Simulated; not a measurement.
Au3+, configuration [Xe] 4f14 5d6 6s2 (not the ground configuration).

Method: scalar-relativistic Kohn-Sham, r2SCAN, spin-unpolarised, spherical densities, finite nucleus; meta-GGA in the generalised Kohn-Sham scheme; Fermi nuclear charge, rms radius 5.4371 fm; computed with a radial shooting solver on a logarithmic mesh with Libxc functionals.

Energy parts (eV):
| part | energy |
|---|---|
| total | -517199.31 |
| kinetic | 578420.87 |
| electron-nucleus | -1283336.66 |
| Hartree | 197542.26 |
| exchange-correlation | -9825.78 |

Orbitals (lengths in bohr, moments of r in powers of bohr; <r^-3> diverges for s and p1/2; r(90%) holds 90 % of the orbital's charge):
1s: occ. 2; eigenvalue (eV) -80889.41; <r^2> 0.0003934; r(90%) 0.0308; <r^4> 4.253e-07
2s: occ. 2; eigenvalue (eV) -14338.91; <r^2> 0.005995; r(90%) 0.111; <r^4> 0.00006230
2p: occ. 6; eigenvalue (eV) -12401.91; <r^-3> 25490; <r^2> 0.005048; r(90%) 0.105; <r^4> 0.00005059
3s: occ. 2; eigenvalue (eV) -3430.536; <r^2> 0.03859; r(90%) 0.269; <r^4> 0.002246
3p: occ. 6; eigenvalue (eV) -2866.169; <r^-3> 5846; <r^2> 0.03970; r(90%) 0.277; <r^4> 0.002472
3d: occ. 10; eigenvalue (eV) -2261.583; <r^-3> 723.7; <r^2> 0.03294; r(90%) 0.260; <r^4> 0.001906
4s: occ. 2; eigenvalue (eV) -786.9416; <r^2> 0.1868; r(90%) 0.583; <r^4> 0.05037
4p: occ. 6; eigenvalue (eV) -601.0740; <r^-3> 1402; <r^2> 0.2132; r(90%) 0.628; <r^4> 0.06725
4d: occ. 10; eigenvalue (eV) -376.6027; <r^-3> 152.1; <r^2> 0.2425; r(90%) 0.683; <r^4> 0.09330
5s: occ. 2; eigenvalue (eV) -155.3011; <r^2> 0.9518; r(90%) 1.31; <r^4> 1.307
4f: occ. 14; eigenvalue (eV) -127.8125; <r^-3> 29.39; <r^2> 0.2994; r(90%) 0.798; <r^4> 0.1828
5p: occ. 6; eigenvalue (eV) -105.1282; <r^-3> 244.4; <r^2> 1.247; r(90%) 1.52; <r^4> 2.311
5d: occ. 6; eigenvalue (eV) -47.0152; <r^-3> 17.33; <r^2> 2.185; r(90%) 2.07; <r^4> 7.826
6s: occ. 2; eigenvalue (eV) -36.4872; <r^2> 5.365; r(90%) 3.12; <r^4> 41.09

The highest occupied level is 6s at -36.487 eV. The electron density at the nucleus is 2.301e+06 e/bohr^3 (large components only). The density falls to 0.001 e/bohr^3 at r = 3.65 bohr. Summed over all electrons, <r^2> = 42.18 bohr^2, which gives a Langevin (diamagnetic) susceptibility term of -33.4 x 10^-6 cm^3/mol.

Cost: the calculation behind this took 0.17 s on one thread (processor not recorded).
